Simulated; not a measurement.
A set of 12 reactions (isomerisation), with CCSD(T)/CBS values in kJ/mol:

```tsv
reaction	ΔE
`C[O][GaH][CH3]` → `C[CH](O)[GaH2]`	122.7
`O[Si](O)(F)CF` → `OC(F)O[SiH2]F`	183.4
`[AlH2][NH][SiH2][SiH3]` → `[AlH2][N]([SiH3])[SiH3]`	-56.7
`N/C=C(\N)C=O` → `CN=C(O)C=N`	27.2
`F[SiH](F)C[O][AlH2]` → `C[Si](F)(F)[O][AlH2]`	-276.1
`FBO[SiH3]` → `BO[SiH2]F`	4.8
`C[O][Zn][NH2]` → `NC[O][ZnH]`	46.7
`C1=NCCC1` → `CCC1=NC1`	135.5
`OBCO` → `BC(O)O`	204.4
`CCCCCC(C)C` → `CC(C)C(C)C(C)C`	6.6
`CC1=C(O)CC1` → `C=C1OC1(C)C`	43.6
`O/C(S)=[CH]\[GeH3]` → `[CH3][GeH2][O]C=S`	-96.4
```

Computed with an electronic-structure code on PBE0-D4/def2-TZVP structures; ΔE is electronic, products minus reactants. CBS: MP2 limit from def2 TZ/QZ plus the TZ coupled-cluster correction, frozen cores. Double bonds are as drawn, so ΔE can hold a change between cis and trans. Functionals use def2-TZVPP. B3LYP here is the variant with VWN-RPA as its local correlation; programs differ in this. For Ga, Ge outer-core shells are correlated without core-valence functions, which leaves a few kJ/mol of doubt a bond. Scalar relativity is left out up to krypton. One conformer a species, not always the lowest. Close contacts that the SMILES don't draw, and that count in the energies: Ga···O 2.32 Å in `C[CH](O)[GaH2]`; O···B 1.66 Å in `BC(O)O`.

(1) Give the mean, mean absolute and largest difference (level minus CCSD(T)/CBS, kJ/mol) for: B3LYP-D4, ωB97X-V, ωB97M-V, PBE, r2SCAN, B3LYP, HF/def2-TZVPP, SCS-MP2/def2-TZVPP, CCSD/def2-TZVPP, HF/def2-QZVPP, MP2/def2-QZVPP, HF/CBS(def2), MP2/CBS(def2), CCSD/CBS(def2). (Estimate.)

The largest T1 diagnostic in the set is 0.016, for `NC[O][ZnH]` (customary mark 0.02).

CCSD(T)/CBS is a level of theory with its own doubt, and the functionals carry their triple-zeta basis error, so these figures describe this set and don't rank the functionals.

Results:

(1) The program gave:
```csv
level,mean,mean absolute,largest
B3LYP-D4,0.6,6.8,16.3
ωB97X-V,-0.9,6.1,-16.0
ωB97M-V,-1.3,4.9,-12.2
PBE,1.9,14.0,24.8
r2SCAN,-0.9,7.9,18.1
B3LYP,1.8,9.2,16.2
HF/def2-TZVPP,1.6,10.7,26.3
SCS-MP2/def2-TZVPP,-2.3,4.1,-9.0
CCSD/def2-TZVPP,-0.6,2.7,-7.2
HF/def2-QZVPP,1.6,10.7,27.5
MP2/def2-QZVPP,-0.4,4.7,-9.0
HF/CBS(def2),1.6,10.8,27.7
MP2/CBS(def2),0.4,5.3,9.7
CCSD/CBS(def2),1.4,2.0,6.5
```

Wall-clock times of runs on species here (8 to 26 atoms): PBE0-D4/def2-TZVPP single point (24 runs), 0.9 to 8 s each on 2 to 6 threads, plus one NVIDIA H100 GPU for 2 of the runs; wB97X-V/def2-TZVPP single point (24 runs), 2.1 to 11 s each on 2 to 6 threads, plus one NVIDIA H100 GPU for 2 of the runs; MP2/def2-QZVPP single point (22 runs), 5 to 46 s each on 2 to 6 threads, plus one NVIDIA H100 GPU for 3 of the runs; CCSD(T)/def2-TZVPP single point (22 runs), 9 s to 21 min each on 2 to 6 threads, plus one NVIDIA H100 GPU for 4 of the runs. They ran on various AMD EPYC, Arm Neoverse and Intel Xeon processors (where recorded). Some hosts and some GPUs were shared with other jobs. The program was a development build.
